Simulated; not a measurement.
Results of a calculation; reference values are marked as such.
Po3+, configuration [Xe] 4f14 5d8 6s2 6p1 7s2 (not the ground configuration).

Level of theory: Dirac Kohn-Sham, LDA (Slater exchange, VWN5 correlation), spin-unpolarised, spherical densities, finite nucleus; open shells fill j = l - 1/2 first; Fermi nuclear charge, rms radius 5.5628 fm (a radial shooting solver on a logarithmic mesh with Libxc functionals).

Energy parts (hartree):
| part | energy |
|---|---|
| total | -22223.0984 |
| kinetic | 26070.5140 |
| electron-nucleus | -56275.7282 |
| Hartree | 8375.2405 |
| exchange-correlation | -393.1247 |

Orbitals (lengths in bohr, moments of r in powers of bohr; <r^-3> diverges for s and p1/2; r(max) is where P^2 peaks; r(90%) holds 90 % of the orbital's charge):
orbital	occ.	eigenvalue (hartree)	r(max)	r(90%)	<r^-3>	<r^4>	small-component weight
1s1/2	2	-3418.236	0.009488	0.0286	-	3.146e-07	1.03e-01
2s1/2	2	-618.0456	0.05552	0.102	-	0.00004459	2.39e-02
2p1/2	2	-594.6596	0.04042	0.0887	-	0.00002608	2.40e-02
2p3/2	4	-504.4950	0.04837	0.101	25460	0.00004328	2.10e-02
3s1/2	2	-151.3993	0.1563	0.248	-	0.001604	8.07e-03
3p1/2	2	-140.7176	0.1453	0.240	-	0.001381	8.03e-03
3p3/2	4	-120.4630	0.1613	0.263	6070	0.002002	7.14e-03
3d3/2	4	-102.8283	0.1249	0.237	1070	0.001301	7.04e-03
3d5/2	6	-98.54664	0.1293	0.243	863.4	0.001453	6.80e-03
4s1/2	2	-36.61407	0.3502	0.531	-	0.03456	2.82e-03
4p1/2	2	-31.93449	0.3472	0.538	-	0.03610	2.72e-03
4p3/2	4	-26.89788	0.3795	0.587	1517	0.05138	2.38e-03
4d3/2	4	-19.25079	0.3696	0.607	244.5	0.05788	2.18e-03
4d5/2	6	-18.31026	0.3793	0.623	192.5	0.06416	2.09e-03
4f5/2	6	-8.35037	0.3318	0.671	43.65	0.08800	1.73e-03
4f7/2	8	-8.12996	0.3363	0.680	41.27	0.09290	1.70e-03
5s1/2	2	-8.11957	0.7519	1.14	-	0.7467	8.06e-04
5p1/2	2	-6.44992	0.7832	1.22	-	0.9616	7.21e-04
5p3/2	4	-5.41766	0.8572	1.34	308.7	1.397	6.13e-04
5d3/2	4	-3.01290	0.9663	1.62	37.27	2.970	4.40e-04
5d5/2	4	-2.87207	0.9933	1.67	28.97	3.330	4.18e-04
6s1/2	2	-2.02289	1.666	2.55	-	18.58	1.89e-04
6p1/2	1	-1.56461	1.838	2.88	-	29.78	1.52e-04
6p3/2	0	-1.38648	2.014	3.15	53.64	42.38	1.30e-04
6d3/2	0	-0.82141	2.648	4.23	5.154	136.3	7.68e-05
6d5/2	0	-0.80181	2.718	4.32	4.080	148.3	7.40e-05
7s1/2	2	-0.77639	3.571	5.15	-	312.8	5.54e-05
7p1/2	0	-0.63447	4.016	5.78	-	494.0	4.70e-05
7p3/2	0	-0.58560	4.307	6.14	15.37	633.1	4.35e-05

The highest occupied level is 7s1/2 at -21.127 eV. The configuration is held as typed, so some empty levels lie below it. The electron density at the nucleus is 3.203e+06 e/bohr^3. The density falls to 0.001 e/bohr^3 at r = 5.03 bohr.

The calculation behind this took 0.25 s (wall time) on one thread (processor not recorded).
